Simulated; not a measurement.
All-electron atom: Ac XXXIII in [Kr] 4d10 4f11 (the NIST ground configuration).

Calculated with a radial shooting solver on a logarithmic mesh with Libxc functionals: scalar-relativistic Kohn-Sham, LB94 model potential, spin-polarised, spherical densities, finite nucleus; open shells are filled with parallel spins first (spin-orbit coupling, left out, can overturn this in heavy ions); Fermi nuclear charge, rms radius 5.6697 fm.

Energy parts (eV):
part                   energy
kinetic             798028.49
electron-nucleus  -1668308.94
Hartree             195859.87
(The LB94 potential has no energy functional, so no total or exchange-correlation energy is given.)

Orbitals (lengths in bohr, moments of r in powers of bohr; r(max) is where P^2 peaks):
| orbital | occ. | eigenvalue (eV) | r(max) |
|---|---|---|---|
| 1s up | 1 | -108378.7 | 0.008610 |
| 1s down | 1 | -108378.7 | 0.008610 |
| 2s up | 1 | -20879.35 | 0.05074 |
| 2s down | 1 | -20879.48 | 0.05074 |
| 2p up | 3 | -17717.45 | 0.04297 |
| 2p down | 3 | -17717.56 | 0.04297 |
| 3s up | 1 | -5976.919 | 0.1433 |
| 3s down | 1 | -5976.411 | 0.1433 |
| 3p up | 3 | -5090.048 | 0.1451 |
| 3p down | 3 | -5089.345 | 0.1451 |
| 3d up | 5 | -4281.173 | 0.1184 |
| 3d down | 5 | -4280.756 | 0.1184 |
| 4s up | 1 | -2203.509 | 0.3173 |
| 4s down | 1 | -2198.654 | 0.3173 |
| 4p up | 3 | -1907.077 | 0.3364 |
| 4p down | 3 | -1902.499 | 0.3364 |
| 4d up | 5 | -1597.490 | 0.3375 |
| 4d down | 5 | -1593.027 | 0.3376 |
| 4f up | 7 | -1271.044 | 0.2888 |
| 4f down | 4 | -1266.721 | 0.2886 |

The highest occupied level is 4f down at -1266.7 eV. For comparison, the ionisation energy in NIST's Atomic Spectra Database is 1240 eV (theoretical). In exact Kohn-Sham theory the highest level is minus the ionisation energy, but local and semilocal functionals leave it too shallow, through self-interaction and a potential that decays too fast; potentials with the right tail come closer. Spin moment in Bohr magnetons: 3. Summed over all electrons, <r^2> = 4.651 bohr^2, which gives a Langevin (diamagnetic) susceptibility term of -3.68 x 10^-6 cm^3/mol. The electron density at the nucleus is 5.307e+06 e/bohr^3 (large components only). The density falls to 0.001 e/bohr^3 at r = 1.12 bohr.

Timing: the run behind this took 0.23 s of wall time on one thread (processor not recorded).
